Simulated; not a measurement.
Values are calculated unless marked as measured or tabulated.
Correlation energies from several functionals, in hartree. Species: Cn [Rn] 5f14 6d10 7s2; La3+ [Xe]; Fe3+ [Ar] 3d5; Mn15+ [Ne]; Mn [Ar] 3d5 4s2. Level of theory: non-relativistic Kohn-Sham, PBE, spin-polarised, spherical densities, point nucleus (a radial shooting solver on a logarithmic mesh with Libxc functionals). Every spin shell is full or empty, so the densities are truly spherical. Functionals are evaluated on that one density, not self-consistently.

functional       Cn     La3+     Fe3+     Mn15+       Mn
PW92        -12.205  -5.3514  -2.0229   -1.0789  -2.0527
PZ          -12.223  -5.3522  -2.0109   -1.0795  -2.0420
LYP         -6.2578  -2.8131  -1.0527  -0.46865  -1.0853
P86         -8.2945  -3.4055  -1.1618  -0.56178  -1.1917
PW91        -7.9250  -3.2447  -1.1228  -0.49375  -1.1376
AM05        -11.581  -4.9964  -1.8581  -0.97696  -1.8799
OP (B88)    -6.1745  -2.7422  -1.0195  -0.48473  -1.0370
r2SCAN      -7.4756  -3.0107  -1.0260  -0.41819  -1.0664
B95         -9.2860  -3.7037  -1.2262  -0.58551  -1.2340

Cost: 5 timed runs behind this needed 0.14 to 0.53 s of wall time each (median 0.24 s), on one thread (processor not recorded).
